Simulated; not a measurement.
Consider the ligand exchange at a B–O bond: `NB(Cl)OC=S` + NH₃ → `NB(N)Cl` + `OC=S`.

Program: an electronic-structure code. Geometries: PBE0-D4/def2-TZVP. ΔE: electronic, gas phase. CBS: MP2 limit from def2 TZ/QZ plus the TZ coupled-cluster correction, frozen cores. This one scheme is used for every species. DFT in def2-TZVPP. B3LYP here is the variant with VWN-RPA as its local correlation; programs differ in this. One conformer a species, not always the lowest.

`NB(Cl)OC=S`:

Z-matrix (Å, degrees):
```
N
B 1 1.385
H 1 1.006 2 121.6
H 1 1.003 2 122.9 3 -180.0
Cl 2 1.769 1 120.7 3 180.0
O 2 1.387 1 117.4 3 0.0
C 6 1.335 2 125.9 1 -179.9
S 7 1.605 6 123.4 2 -180.0
H 7 1.091 6 113.8 2 0.0
```

NH₃:

Z-matrix (Å, degrees):
```
N
H 1 1.013
H 1 1.013 2 107.1
H 1 1.013 2 107.1 3 -114.5
```

`NB(N)Cl`:

Cartesian coordinates in Å:
```
N -1.014 0.307 0.701
B 0.231 -0.169 0.262
N 0.700 -0.076 -1.058
Cl 1.295 -0.952 1.470
H -1.307 0.218 1.656
H -1.680 0.760 0.101
H 1.598 -0.432 -1.326
H 0.178 0.344 -1.806
```

`OC=S`:

Z-matrix (Å, degrees):
```
C
O 1 1.332
S 1 1.605 2 123.8
H 1 1.094 2 113.9 3 180.0
H 2 0.965 1 110.0 3 -180.0
```

Q: Is it downhill or uphill in electronic energy at CCSD(T)/CBS, and by how much? (An estimate is asked.)

A: The calculation gave: Uphill: ΔE = +0.15 eV.

Q: What do these levels give: B97M-V, B3LYP-D4, ωB97X-V, ωB97M-V, SCS-MP2/def2-QZVPP, HF/CBS(def2)? (An estimate is asked.)

A: The calculation gave: B97M-V 0.16, B3LYP-D4 0.13, ωB97X-V 0.11, ωB97M-V 0.11, SCS-MP2/def2-QZVPP 0.15, HF/CBS(def2) 0.12 eV.

Largest T1 diagnostic among the species: 0.018.

Leaving LDA and LC-ωPBE aside and taking each functional with its dispersion term where it has one, the values, not all of them listed here, spread over 0.08 eV, from PBE-D4 to B97M-V. The D4 term adds +0.04 eV with B3LYP and +0.03 eV with PBE0; it sums over pairs of atoms, weighted by their polarisabilities, and B3LYP, whose exchange is more repulsive, gets the larger term. At CCSD(T), def2-SVP lies +0.06 eV from the extrapolated value and def2-TZVPP +0.02 eV.

Wall-clock times of runs on species here (4 to 9 atoms): CCSD(T)/def2-SVP single point (4 runs), 0.51 to 3.1 s each; PBE0-D4/def2-TZVPP single point (4 runs), 0.46 to 1.8 s each; B97M-V/def2-TZVPP single point (4 runs), 1.2 to 3.6 s each; wB97M-V/def2-TZVPP single point (4 runs), 1.9 to 5.5 s each; CCSD(T)/def2-TZVPP single point (4 runs), 1.6 to 47 s each; PBE0-D4/def2-TZVP vibrational analysis (4 runs), 7.5 to 83 s each. They ran on 2 to 4 threads of various AMD EPYC, Arm Neoverse and Intel Xeon processors. The hosts were shared with other jobs. The program was a development build.
